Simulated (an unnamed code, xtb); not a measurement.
C4H6FO2+: which of two structures lies lower

We compare X, a singlet given by its coordinates, with Y, `FC[C+]1OCCO1`, a singlet. Both are isolated ions in the gas phase, relaxed with PBE0-D3(BJ)/def2-SVP; the shapes shown needn't be the lowest conformers.

X (Å):

```yaml
atoms:
  - { symbol: C, position_ang: [-0.5377, -1.7367, -0.6298] }
  - { symbol: C, position_ang: [0.7040, -1.1348, -0.1032] }
  - { symbol: C, position_ang: [0.9751, -1.1708, 1.3655] }
  - { symbol: C, position_ang: [1.3123, 1.3832, -0.1036] }
  - { symbol: F, position_ang: [2.0353, -0.3518, 1.6277] }
  - { symbol: O, position_ang: [0.5420, 0.5150, -0.3945] }
  - { symbol: O, position_ang: [1.9880, 2.2686, 0.1094] }
  - { symbol: H, position_ang: [-0.4067, -2.8310, -0.5497] }
  - { symbol: H, position_ang: [-1.4268, -1.4512, -0.0516] }
  - { symbol: H, position_ang: [-0.6783, -1.5098, -1.6947] }
  - { symbol: H, position_ang: [1.6041, -1.3066, -0.7101] }
  - { symbol: H, position_ang: [1.2258, -2.2162, 1.6250] }
  - { symbol: H, position_ang: [0.1020, -0.8550, 1.9590] }
```

Close contacts (Å): C1–C2 1.48, C2–C3 1.49, C2–O6 1.68, C3–F5 1.37, C4–O6 1.20, C4–O7 1.13, C1–H8 1.11, C1–H9 1.10, C1–H10 1.10, C2–H11 1.10, C3–H12 1.11, C3–H13 1.10.

Y (Å):

```xyz
13

C    -0.5058   -0.6997   -3.4976
C    -0.2958   -0.8509   -2.0296
C     0.7611   -0.9264   -0.0656
C    -0.7366   -1.1964    0.1267
F    -1.7965   -0.8712   -3.8007
O     0.8604   -0.7250   -1.5112
O    -1.2517   -1.1097   -1.2386
H     0.1408   -1.4425   -4.0034
H    -0.1431    0.3064   -3.7832
H     1.4152   -1.7703    0.1868
H     1.1267   -0.0091    0.4125
H    -0.9789   -2.2007    0.4962
H    -1.2681   -0.4394    0.7169
```

Quicker runs give these differences E(Y) − E(X): GFN2-xTB −10.7 kcal/mol; HF/STO-3G −48.5 kcal/mol (at GFN2-xTB geometries); r2SCAN-D4/def2-SVP −10.5 kcal/mol (at GFN2-xTB geometries).

Question: Estimate E(Y) − E(X) at the level CCSD(T)/def2-SVP + ΔMP2/def2-TZVPP.

Answer: Calculated at CCSD(T)/def2-SVP + ΔMP2/def2-TZVPP: E(Y) − E(X) = −10.2 kcal/mol, so structure Y lies lower.

The same difference at several levels:

| level | geometry | E(Y) − E(X) (kcal/mol) | departure from the last row (kcal/mol) | job, with rough time for the two |
| --- | --- | --- | --- | --- |
| GFN2-xTB | GFN2-xTB | −10.7 | −0.5 | optimisation |
| HF/STO-3G | GFN2-xTB | −48.5 | −38.4 | single point, 1.1 s |
| r2SCAN-D4/def2-SVP | GFN2-xTB | −10.5 | −0.4 | single point, 5.4 s |
| PBE0-D3(BJ)/def2-SVP | PBE0-D3(BJ)/def2-SVP | −12.3 | −2.2 | optimisation, 84 s |
| HF/def2-SVP | PBE0-D3(BJ)/def2-SVP | −9.9 | +0.3 | part of the CCSD(T) run |
| MP2/def2-SVP | PBE0-D3(BJ)/def2-SVP | −1.0 | +9.2 | part of the CCSD(T) run |
| CCSD(T)/def2-SVP | PBE0-D3(BJ)/def2-SVP | −4.8 | +5.4 | single point |
| CCSD(T)/def2-SVP + ΔMP2/def2-TZVPP | PBE0-D3(BJ)/def2-SVP | −10.2 |  | single point, 74 s |

The levels shown agree on the order. The largest departure from CCSD(T)/def2-SVP + ΔMP2/def2-TZVPP is that of HF/STO-3G, 38.4 kcal/mol. The last row adds to CCSD(T) the change of the MP2 difference between the two basis sets, here −5.4 kcal/mol, a large step that makes the value less sure.

With thermal terms from frequencies at re-optimised GFN2-xTB minima (ideal gas, soft modes damped towards free rotors, one conformer each, 298.15 K, 1 atm): the zero-point term adds +0.9 kcal/mol; ΔH is −10.1 and ΔG −8.5 kcal/mol.

The correlated steps freeze 7 core orbitals. Programs: unnamed code, xtb 6.7.1; the last row on 2 threads of Intel(R) Xeon(R) Processor on a shared host.
